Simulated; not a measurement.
## A correction line for r2SCAN0-D4/def2-TZVPP: atomisation energy

The atomisation energy (no zero-point term) in kJ/mol of 6 P-containing molecules: x at r2SCAN0-D4/def2-TZVPP, y at CCSD(T)/CBS estimate. Shapes, held fixed at every level: PBE0-D4/def2-TZVP. Flexible molecules stand in one conformer, not always the lowest. Programs: an electronic-structure code.

```
                             molecule  x (kJ/mol)  y (kJ/mol)
                            PH(SiH3)2        2805        2826
         P4O6 (phosphorus(iii) oxide)        4257           ?
                       AlH(CH3)2(PH3)        4488        4515
         P(CH3)3 (trimethylphosphine)        4734        4761
P(CH3)3S (trimethylphosphine sulfide)        5106        5129
  P(CH3)3O (trimethylphosphine oxide)        5282        5333
```

Question: Fit y = c + s·x to the known rows and predict y for P4O6.

Answer: 
1. Means of the 5 rows: x = 4483.00, y = 4512.8.
2. Σ(Δx)² = 3905240, Σ(Δx·Δy) = 3931992, so the slope is 3931992/3905240 = 1.0069.
3. Intercept: 4512.8 − (1.0069) × 4483.00 = -1.1. The largest residual of the fit is 16.
4. P4O6: -1.1 + 1.0069 × 4257 = 4285 kJ/mol.

CCSD(T)/CBS estimate gives 4449 kJ/mol, so the prediction is off by -164 kJ/mol, more than the largest residual. Uncorrected, r2SCAN0-D4/def2-TZVPP misses it by -192 kJ/mol, and the other rows by 30 on average. The line removes about 10 % of this miss. Left out in turn, the other rows are missed by 17 kJ/mol on average, so the withheld one doesn't follow the line. The CBS estimate extrapolates MP2 from def2-TZVPP and def2-QZVPP and adds CCSD(T) − MP2 in the triple-zeta set, cores frozen.

Timing: 6 of the runs behind this (r2SCAN0-D4/def2-TZVPP single point; inputs of 10 to 14 atoms) needed 2.5 to 10 s of wall time each (median 6.3 s), on 2 to 4 threads of AMD EPYC 7R13 or Arm Neoverse V1 (where recorded), plus one NVIDIA H100 GPU for one of the runs. Some hosts and some GPUs were shared, so the times are rough. The program was a development build.
